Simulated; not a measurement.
CH6NOSi (`CO[SiH2][NH]`) radical. Total charge 0; spin multiplicity 2.

```
atom   x (Å)   y (Å)   z (Å)
  C1   0.172  -0.854   1.273
  O2  -0.273  -0.888  -0.062
 Si3   0.081   0.263  -1.175
  N4  -0.715   1.802  -1.068
  H5  -0.425  -0.158   1.874
  H6   0.065  -1.853   1.699
  H7   1.226  -0.558   1.343
  H8  -0.306  -0.309  -2.485
  H9   1.533   0.594  -1.106
 H10  -1.358   1.961  -0.292
```

**Question.** What are the harmonic wavenumbers in cm⁻¹ at PBE0-D4/def2-TZVP (finite differences of forces, unscaled)? (Best estimate.)

**Answer.** The program gave: 77, 88, 195, 233, 292, 579, 672, 762, 779, 843, 907, 921, 1153, 1182, 1217, 1482, 1492, 1501, 2192, 2246, 3012, 3074, 3120, 3515.

**Question.** Is this a minimum?

**Answer.** Yes, all 24 modes are real.

**Question.** Give the ideal-gas thermochemistry at 298.15 K and 1 bar (rigid rotor, harmonic oscillator; point group C1, symmetry number 1).

**Answer.** Zero-point energy 188.6 kJ/mol; H(298) − E = 208.4 kJ/mol; entropy 336.8 J/(mol·K), of which translation 162.9, rotation 105.1, vibration 63.0, electronic 5.8; G(298) − E = 108.0 kJ/mol. Modes under 100 cm⁻¹ are hindered rotations or soft bends, so the harmonic entropy is rough.

Wall times of runs on this molecule (10 atoms): PBE0-D4/def2-TZVP relaxation, 42 s; PBE0-D4/def2-TZVP vibrational analysis, 1.8 min. They ran on 4 threads (processor not recorded). The program was a development build.
